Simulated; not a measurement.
Reaction (redistribution): `C=C[SiH2]N[SiH3]` + `S[Si](Cl)(Cl)Cl` → `[SiH3]N[SiH3]` + `C=CS[Si](Cl)(Cl)Cl`

Program: an electronic-structure code. Geometries: PBE0-D4/def2-TZVP. ΔE: electronic, gas phase. CCSD(T)/CBS is the MP2 limit (def2-TZVPP, def2-QZVPP) plus CCSD(T) − MP2 in def2-TZVPP, frozen cores. This one scheme is used for every species. Each species was taken in one conformer, which may not be the lowest.

```
          level  ΔE (kJ/mol)
CCSD/def2-TZVPP         54.7
 CCSD/CBS(def2)         54.4
```

Q: What does CCSD(T)/CBS give? (Estimate.)

A: The calculation gave: +50.7 kJ/mol. The listed levels differ from it by 4.0, 3.7 kJ/mol.

Largest T1 diagnostic among the species: 0.011.

In def2-TZVPP, CCSD(T) changes the Hartree–Fock value by −12.3 kJ/mol (the triples alone add −3.8 kJ/mol) and MP2 changes it by −15.9 kJ/mol. The D4 term adds −8.1 kJ/mol with B3LYP and −4.5 kJ/mol with PBE0; it sums over pairs of atoms, weighted by their polarisabilities, and B3LYP, whose exchange is more repulsive, gets the larger term. From PBE to PBE0 (25 % exact exchange), in def2-TZVPP and without D4, ΔE moves by +4.8 kJ/mol.

B3LYP here is the variant with VWN-RPA as its local correlation; programs differ in this.

CCSD(T)/CBS has its own doubt, a few kJ/mol and more with outer-core shells, so smaller differences from it don't rank the levels.

Wall-clock times of runs on species here (6 to 14 atoms): PBE0-D4/def2-TZVPP single point (4 runs), 3.3 to 6 s each on 2 to 4 threads, plus one NVIDIA H100 GPU for one of the runs; PBE0-D4/def2-TZVP vibrational analysis (3 runs), 98 s to 3.1 min each on 2 to 4 threads. They ran on various AMD EPYC and Arm Neoverse processors (where recorded). Some hosts and some GPUs were shared with other jobs. The program was a development build.
